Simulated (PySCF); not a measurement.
C5H9F, SMILES [C@H]1(C([C@H]1C)F)C. Atoms are numbered in the order given.

```xyz
15

C      1.8010    -0.8369    -0.3847
C      0.4878    -0.1676    -0.7192
C     -0.7565    -0.4294     0.1180
C     -2.1216    -0.5740    -0.5128
C     -0.0655     0.8956     0.1835
F      0.6384     1.2014     1.3179
H      1.8419    -1.8580    -0.7969
H      2.6510    -0.2704    -0.7988
H      1.9454    -0.8995     0.7036
H      0.3094    -0.0050    -1.7892
H     -0.5756    -1.0553     1.0001
H     -2.9246    -0.3501     0.2086
H     -2.2395     0.1124    -1.3668
H     -2.2809    -1.5979    -0.8892
H     -0.5445     1.7852    -0.2417
```

Coordinates come from a B3LYP-D3(BJ)/def2-SVP optimisation. The structure was generated by enumeration; whether it is a known compound was not checked.

Calculation: PySCF with ωB97X/def2-TZVP.

ESP charges are fitted to the potential on shells at 1.4 to 2.0 van der Waals radii. Atomic charges (e):

| atom | meta-Löwdin | IAO | Mulliken | ESP fit | Löwdin |
|---|---|---|---|---|---|
| C1 | -0.32 | -0.41 | -0.37 | -0.53 | -0.29 |
| C2 | -0.11 | -0.15 | -0.07 | 0.08 | -0.22 |
| C3 | -0.11 | -0.15 | -0.10 | 0.08 | -0.22 |
| C4 | -0.32 | -0.40 | -0.37 | -0.59 | -0.29 |
| C5 | 0.18 | 0.16 | 0.10 | -0.05 | -0.29 |
| F6 | -0.31 | -0.32 | -0.23 | -0.20 | 0.12 |
| H7 | 0.11 | 0.14 | 0.12 | 0.13 | 0.12 |
| H8 | 0.11 | 0.14 | 0.12 | 0.15 | 0.13 |
| H9 | 0.12 | 0.15 | 0.13 | 0.16 | 0.13 |
| H10 | 0.11 | 0.14 | 0.11 | 0.07 | 0.15 |
| H11 | 0.12 | 0.15 | 0.12 | 0.10 | 0.15 |
| H12 | 0.11 | 0.14 | 0.12 | 0.16 | 0.12 |
| H13 | 0.11 | 0.13 | 0.11 | 0.15 | 0.12 |
| H14 | 0.11 | 0.14 | 0.12 | 0.15 | 0.12 |
| H15 | 0.11 | 0.14 | 0.10 | 0.13 | 0.13 |

Computed Mayer and Wiberg (Löwdin basis) orders of the bonds:
```
bond    Mayer  Wiberg
------  -----  ------
C1–C2    0.96    1.26
C2–C3    0.92    1.14
C3–C4    0.95    1.27
C2–C5    0.93    1.19
C3–C5    0.94    1.19
C5–F6    1.03    1.65
C1–H7    0.98    0.90
C1–H8    0.98    0.90
C1–H9    0.97    0.89
C2–H10   0.95    0.81
C3–H11   0.96    0.80
C4–H12   0.98    0.90
C4–H13   0.98    0.90
C4–H14   0.98    0.90
C5–H15   1.00    0.85
```
